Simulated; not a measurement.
Spin states of [BO]+, started from a rough xTB geometry. Each multiplicity (1, 3) was relaxed separately from this start (or a copy with other small noise):

```xyz
2

B      0.0241    -0.0325    -0.5777
O     -0.0241     0.0325     0.5777
```

Charge 1. Energies are electronic, without zero-point terms. Only these multiplicities were tried. The multiplicity alone is fixed; the spatial state is the one that the search reached.

Q: What spin state does PBE0/def2-TZVP (unrestricted) prefer here?

A: Singlet < triplet. The singlet lies lowest; the triplet follows 4.0 kcal/mol above it.

| state | ΔE (kcal/mol) | <S²> | point group | bonding | Hessian |
|---|---|---|---|---|---|
| singlet | 0.0 | 0.00 | C∞v | same bonds | minimum |
| triplet | 4.0 | 2.00 | C∞v | same bonds | minimum |

- singlet: Distances (Å): B1–O2 1.185.
- triplet: Bond lengths (Å): B1–O2 1.304.
